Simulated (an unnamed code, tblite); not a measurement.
Cost and result up the ladder for OsCpCl(PF3)2 (C₅H₅ClF₆OsP₂) (20 atoms). Charge 0, multiplicity 1. Geometry: PBE-D4/def2-SVP.

Cartesian coordinates in Å:
```
Os -0.271 -0.262 -0.098
C 1.213 -1.133 1.383
C 1.464 0.281 1.157
C 1.814 0.455 -0.228
C 1.783 -0.851 -0.865
C 1.402 -1.805 0.133
H 0.935 -1.600 2.334
H 1.446 1.067 1.921
H 2.104 1.400 -0.703
H 2.007 -1.070 -1.915
H 1.205 -2.869 -0.051
Cl -1.758 -2.063 -0.749
P -1.052 0.910 -1.792
F -0.782 0.387 -3.285
F -0.475 2.398 -2.003
F -2.611 1.251 -1.939
P -1.750 0.616 1.271
F -3.248 0.082 1.458
F -2.111 2.181 1.148
F -1.314 0.624 2.824
```

The unnamed code on 6 threads of Intel Xeon on a shared host; xTB runs through tblite. Times are rough, summed over both states, and most runs start from the orbitals of an earlier one. PBE0-D4/def2-SVP serves as the yardstick here, not as an exact answer. The other state is a doublet.

In the def2 sets Os takes a core potential; there is no spin–orbit coupling. The xTB rows come from tblite.

Raw xTB energies of ions are shifted by several eV.

```csv
level,functions,wall time,vertical IE (eV),difference from PBE0-D4/def2-SVP (eV)
GFN1-xTB,90,–,14.22,5.91
GFN2-xTB,85,–,12.55,4.24
PBE-D4/def2-SVP,265,27 s,7.99,-0.33
PBE0-D4/def2-SVP,265,56 s,8.31,0.00
```
